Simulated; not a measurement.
Reaction (redistribution): `O[SiH2]C[AsH2]` + `OC[NH][GeH3]` → `OCN[AsH2]` + `O[SiH2][CH2][GeH3]`

Isolated molecules relaxed with PBE0-D4/def2-TZVP; ΔE leaves out vibrations. CBS: MP2 limit from def2 TZ/QZ plus the TZ coupled-cluster correction, frozen cores. DFT in def2-TZVPP. B3LYP here is the variant with VWN-RPA as its local correlation; programs differ in this. For As, Ge outer-core shells are correlated without core-valence functions, which leaves a few kJ/mol of doubt a bond. Scalar relativity is left out up to krypton. One conformer a species, not always the lowest.

```
        level  ΔE (kcal/mol)
       PBE-D4            3.3
    r2SCAN-D4            3.5
     B3LYP-D4            3.5
      ωB97X-V            3.3
       B2PLYP            3.7
        B3LYP            3.4
HF/def2-TZVPP            3.5
MP2/CBS(def2)            4.0
```

(1) What does CCSD(T)/CBS give? (Estimate.)

Largest T1 diagnostic among the species: 0.011.

Answers

(1) The program gave: +3.7 kcal/mol. The listed levels differ from it by -0.4, -0.2, -0.2, -0.4, 0.0, -0.3, -0.2, 0.3 kcal/mol.

CCSD(T)/CBS has its own doubt, a few kJ/mol and more with outer-core shells, so smaller differences from it don't rank the levels.

Wall-clock times of runs on species here (10 to 12 atoms): PBE-D4/def2-TZVPP single point (4 runs), 1.8 to 4.9 s each; PBE0-D4/def2-TZVP vibrational analysis, 4.9 min. They ran on 4 threads of various AMD EPYC and Arm Neoverse processors (where recorded). Some hosts were shared, and the program was a development build.
